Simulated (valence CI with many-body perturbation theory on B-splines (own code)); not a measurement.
# Es²⁷⁺: calculated level list

Method: relativistic CI+MBPT: four valence electrons over a frozen Dirac-Fock core [Xe] 4f14, radial functions for each j: 9 s, 9 p, 10 d, 8 f, 5 g, 3 h, 1 i, with the one-electron correlation potential Σ1, the two-electron term Σ2, the three-electron term Σ3, Breit, model QED; selected CI, second order for the rest (own B-spline code, finite nucleus).

No measured spectrum was set against this ion. As an estimate, large intervals hold to a few tenths of a per cent, small ones and those within an open d or f shell to about a per cent. Only levels of the ground parity were solved; by the run's estimate the other parity begins above the list, which can be wrong where configurations are misplaced.

Levels 1 to 34 of 34, with energies above the lowest level, (5d3/2^4) J=0. "Leading %" is the weight of the configuration and term that name the level; weights of strongly mixed levels are sums over their largest components and can fall short. In the jj column 3d3/2^4 stands for four electrons in 3d with j = 3/2.

| No. | Configuration | Term | J | E (eV) | Leading % | g | Second component | Leading jj |
| --- | --- | --- | --- | --- | --- | --- | --- | --- |
| 1 | 5d4 | 3P | 0 | 0.000 | 60 |  | 26 % 5d4 5D | 5d3/2^4 (98 %) |
| 2 | 5d4 | 5D | 1 | 15.196 | 58 | 1.498 | 42 % 5d4 3P | 5d3/2^3 5d5/2 (99 %) |
| 3 | 5d4 | 3F | 4 | 18.518 | 28 | 1.067 | 24 % 5d4 3H | 5d3/2^3 5d5/2 (99 %) |
| 4 | 5d4 | 5D | 2 | 18.955 | 34 | 1.209 | 18 % 5d4 3D | 5d3/2^3 5d5/2 (94 %) |
| 5 | 5d4 | 3F | 3 | 19.792 | 30 | 1.122 | 20 % 5d4 3G | 5d3/2^3 5d5/2 (96 %) |
| 6 | 5d4 | 5D | 0 | 32.741 | 66 |  | 22 % 5d4 1S | 5d3/2^2 5d5/2^2 (98 %) |
| 7 | 5d4 | 5D | 2 | 32.834 | 53 | 1.291 | 14 % 5d4 1D | 5d3/2^2 5d5/2^2 (96 %) |
| 8 | 5d4 | 3H | 4 | 33.651 | 40 | 1.149 | 35 % 5d4 5D | 5d3/2^2 5d5/2^2 (98 %) |
| 9 | 5d4 | 5D | 3 | 33.903 | 49 | 1.184 | 31 % 5d4 3G | 5d3/2^2 5d5/2^2 (95 %) |
| 10 | 5d4 | 3H | 5 | 35.166 | 66 | 1.086 | 33 % 5d4 3G | 5d3/2^2 5d5/2^2 (100 %) |
| 11 | 5d4 | 3D | 1 | 36.082 | 42 | 1.074 | 40 % 5d4 3P | 5d3/2^2 5d5/2^2 (97 %) |
| 12 | 5d4 | 1I | 6 | 36.144 | 53 | 1.075 | 46 % 5d4 3H | 5d3/2^2 5d5/2^2 (99 %) |
| 13 | 5d4 | 3F | 3 | 36.989 | 45 | 1.069 | 23 % 5d4 3D | 5d3/2^2 5d5/2^2 (98 %) |
| 14 | 5d4 | 3G | 4 | 37.320 | 54 | 1.036 | 39 % 5d4 1G | 5d3/2^2 5d5/2^2 (98 %) |
| 15 | 5d4 | 3F | 2 | 37.550 | 33 | 1.079 | 29 % 5d4 3P | 5d3/2^2 5d5/2^2 (98 %) |
| 16 | 5d4 | 3F | 2 | 40.711 | 51 | 0.981 | 29 % 5d4 3P | 5d3/2^2 5d5/2^2 (97 %) |
| 17 | 5d4 | 3F | 4 | 41.833 | 65 | 1.188 | 28 % 5d4 1G | 5d3/2^2 5d5/2^2 (97 %) |
| 18 | 5d4 | 1D | 2 | 44.814 | 44 | 1.116 | 29 % 5d4 3P | 5d3/2^2 5d5/2^2 (95 %) |
| 19 | 5d4 | 3P | 0 | 48.704 | 54 |  | 45 % 5d4 1S | 5d3/2^2 5d5/2^2 (87 %) |
| 20 | 5d4 | 5D | 4 | 51.312 | 39 | 1.172 | 23 % 5d4 3H | 5d3/2 5d5/2^3 (96 %) |
| 21 | 5d4 | 3F | 3 | 51.528 | 42 | 1.209 | 31 % 5d4 5D | 5d3/2 5d5/2^3 (97 %) |
| 22 | 5d4 | 3D | 1 | 52.763 | 49 | 1.010 | 29 % 5d4 3P | 5d3/2 5d5/2^3 (98 %) |
| 23 | 5d4 | 3G | 5 | 53.278 | 66 | 1.142 | 33 % 5d4 3H | 5d3/2 5d5/2^3 (100 %) |
| 24 | 5d4 | 3H | 6 | 53.603 | 53 | 1.087 | 46 % 5d4 1I | 5d3/2 5d5/2^3 (99 %) |
| 25 | 5d4 | 3F | 2 | 55.095 | 46 | 1.065 | 38 % 5d4 3P | 5d3/2 5d5/2^3 (96 %) |
| 26 | 5d4 | 3D | 3 | 55.663 | 36 | 1.091 | 31 % 5d4 1F | 5d3/2 5d5/2^3 (98 %) |
| 27 | 5d4 | 1S | 0 | 57.510 | 74 |  | 20 % 5d4 3P | 5d3/2 5d5/2^3 (84 %) |
| 28 | 5d4 | 3P | 1 | 59.006 | 88 | 1.411 | 9 % 5d4 3D | 5d3/2 5d5/2^3 (98 %) |
| 29 | 5d4 | 3F | 3 | 59.147 | 64 | 1.062 | 33 % 5d4 1F | 5d3/2 5d5/2^3 (99 %) |
| 30 | 5d4 | 1G | 4 | 59.540 | 64 | 1.053 | 24 % 5d4 3F | 5d3/2 5d5/2^3 (98 %) |
| 31 | 5d4 | 1D | 2 | 60.253 | 59 | 1.123 | 26 % 5d4 3P | 5d3/2 5d5/2^3 (92 %) |
| 32 | 5d4 | 3F | 4 | 71.447 | 46 | 1.169 | 21 % 5d4 1G | 5d5/2^4 (98 %) |
| 33 | 5d4 | 1D | 2 | 73.740 | 33 | 1.118 | 25 % 5d4 3D | 5d5/2^4 (95 %) |
| 34 | 5d4 | 3P | 0 | 79.903 | 53 |  | 44 % 5d4 1S | 5d5/2^4 (93 %) |

The ionisation energy to 5d3 4F_3/2 of the next ion comes out as 791.8 eV (NIST: 790 ± 4 eV (theoretical)). All 34 levels together are meant to be complete up to 83.100 eV.

The run behind this took 2.3 min of wall time on one thread of Intel Xeon Platinum 8559C (Emerald Rapids). The host was shared with other jobs.
